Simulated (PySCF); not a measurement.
triplet silylene (H$_{2}$Si), triplet, at a GFN2-xTB geometry.

Here is a job for PySCF.
```python
from pyscf import gto, scf, dft, solvent

mol = gto.Mole()
mol.atom = '''
    Si   -0.006391   -0.001951    0.085235
    H     0.045667    1.283842   -0.567511
    H     0.043812   -1.256535   -0.625785
'''
mol.basis = '6-31g*'
mol.charge = 0
mol.spin = 2
mol.verbose = 3
mol.build()

mf = dft.UKS(mol)
mf.xc = 'b3lyp'
mf = mf.ddCOSMO()
mf.with_solvent.eps = 2.3741
mf.kernel()
```

Problem. What does this run give for the total energy, HOMO energy, <S^2>, Mulliken (on the basis functions themselves) charges in atom order, number of basis functions?

Solution. 
total energy: -290.5776 Eh
HOMO energy: -5.26 eV
<S^2>: 2.002
Mulliken (on the basis functions themselves) charges in atom order: Si1 0.02, H2 -0.01, H3 -0.01
number of basis functions: 22

These values belong to the state on which the SCF converged, which isn't shown to be the lowest.
